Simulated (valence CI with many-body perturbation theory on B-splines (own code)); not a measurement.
Rf³⁹⁺ in brief

Level of theory: configuration interaction combined with many-body perturbation theory (CI+MBPT): five valence electrons over a frozen Dirac-Fock core [Kr] 4d10 4f14, a basis of 9 s, 9 p, 8 d, 6 f, 3 g, 1 h functions for each j, with the one-electron correlation potential Σ1, the two-electron term Σ2, the three-electron term Σ3, Breit, model QED; selected CI, second order for the rest (own B-spline code, finite nucleus).

The last digits are not significant, and no measured levels were compared; by estimate large intervals hold to a few tenths of a per cent, small ones and those within an open d or f shell to about a per cent. The list stops below the first excitations out of the core. The start configuration was taken from a lighter ion of the sequence.

Levels are named by their leading jj configuration (3d3/2^4 stands for four electrons in 3d with j = 3/2), which in mixed levels can hold well under half, so a name can repeat and another be missing.

Rates and lifetimes use the calculated energies. Strong lines usually hold to 10 to 20 %, long lifetimes can be off by a factor of two.

What is the ground level?

(5s^2 5p1/2^2 5p3/2) J=3/2, composition 49 % 5s2 5p3 2P° + 27 % 5s2 5p3 2D° + 24 % 5s2 5p3 4S°, g = 1.344.

Name the longest-lived excited levels whose lifetime is computed, and their main decay.

(5s^2 5p1/2 5p3/2^2) J=5/2 at 1288800 cm⁻¹ lives 67.9 ns, mostly by E2 to (5s^2 5p1/2^2 5p3/2) J=3/2; (5s^2 5p1/2 5p3/2^2) J=1/2 at 1332000 cm⁻¹ lives 38.5 ns, mostly by M1 to (5s^2 5p1/2^2 5p3/2) J=3/2; (5s^2 5p1/2 5p3/2^2) J=3/2 at 1256600 cm⁻¹ lives 28.1 ns, mostly by M1 to (5s^2 5p1/2^2 5p3/2) J=3/2.

Where does the other parity begin?

At (5s^2 5p1/2^2 5d3/2) J=3/2, 1153600 cm⁻¹.

Among levels below 2342800 cm⁻¹, which E1 lines absorb most strongly from the ground level?

to (5s 5p1/2^2 5p3/2^2) J=3/2 at 4.729 nm, f = 0.563; to (5s^2 5p1/2^2 5d5/2) J=5/2 at 7.027 nm, f = 0.556; to (5s 5p1/2^2 5p3/2^2) J=5/2 at 4.965 nm, f = 0.199.

How well does LS coupling describe the low levels?

Among the lowest 9 levels the leading LS term, summed over configurations, holds 63 % on average. For single configurations the figures are 62 % in LS and 98 % in jj coupling. Terms mix most in the J = 5/2 level at 1423100 cm⁻¹, where the leading one holds 35 %.

What is the ionisation energy?

1458.1 eV.

Time and hardware: the calculation behind this took 2.1 min on one thread of Arm Neoverse V2. The host was shared, so the time is rough.
